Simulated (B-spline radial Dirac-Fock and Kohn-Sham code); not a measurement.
## Subshell cross sections of Es³⁺, photon energy 8720 eV

System: Es³⁺, [Rn] 5f10.

These are calculated numbers from a radial finite-basis atomic code; the model is the independent-particle Dirac-Slater model, thresholds from Dirac-Fock. The asymmetry parameter β is from the dipole term alone. Kinetic energies are from the vacuum level. Open shells are spread statistically over j, without multiplet splitting.

| subshell | electrons | binding (eV) | kinetic (eV) | σ (kb) | β |
| --- | --- | --- | --- | --- | --- |
| 3s | 2 | 7026.3 | 1693.7 | 6.67 | 1.64 |
| 3p1/2 | 2 | 6604.3 | 2115.7 | 10.1 | 1.39 |
| 3p3/2 | 4 | 5307.0 | 3413.0 | 23.5 | 1.50 |
| 3d3/2 | 4 | 4656.7 | 4063.3 | 24.1 | 1.24 |
| 3d5/2 | 6 | 4408.3 | 4311.7 | 30.8 | 1.25 |
| 4s | 2 | 1926.3 | 6793.7 | 2.34 | 1.72 |
| 4p1/2 | 2 | 1731.1 | 6988.9 | 3.14 | 1.68 |
| 4p3/2 | 4 | 1377.6 | 7342.4 | 6.33 | 1.72 |
| 4d3/2 | 4 | 1070.7 | 7649.3 | 5.07 | 1.43 |
| 4d5/2 | 6 | 1007.6 | 7712.4 | 6.46 | 1.31 |
| 4f5/2 | 6 | 601.8 | 8118.2 | 1.36 | 0.94 |
| 4f7/2 | 8 | 584.9 | 8135.1 | 1.63 | 0.89 |
| 5s | 2 | 476.3 | 8243.7 | 0.675 | 1.73 |
| 5p1/2 | 2 | 394.7 | 8325.3 | 0.839 | 1.71 |
| 5p3/2 | 4 | 305.6 | 8414.4 | 1.61 | 1.75 |
| 5d3/2 | 4 | 184.0 | 8536.0 | 1.07 | 1.45 |
| 5d5/2 | 6 | 170.6 | 8549.4 | 1.35 | 1.31 |
| 5f5/2 | 4.29 | 39.67 | 8680.3 | 0.128 | 0.93 |
| 5f7/2 | 5.71 | 37.70 | 8682.3 | 0.149 | 0.88 |
| 6s | 2 | 96.40 | 8623.6 | 0.142 | 1.74 |
| 6p1/2 | 2 | 69.49 | 8650.5 | 0.151 | 1.72 |
| 6p3/2 | 4 | 53.94 | 8666.1 | 0.257 | 1.76 |

Branching ratios of the spin-orbit partners (statistical value in brackets): 3p 2.31 (2.00), 3d 1.28 (1.50), 4p 2.01 (2.00), 4d 1.28 (1.50), 4f 1.20 (1.33), 5p 1.91 (2.00), 5d 1.26 (1.50), 5f 1.17 (1.33), 6p 1.70 (2.00).

Run: 11 s of CPU time on 1 thread of AMD EPYC 7R43 64-Core Processor (shared host), peak memory 0.48 GiB.
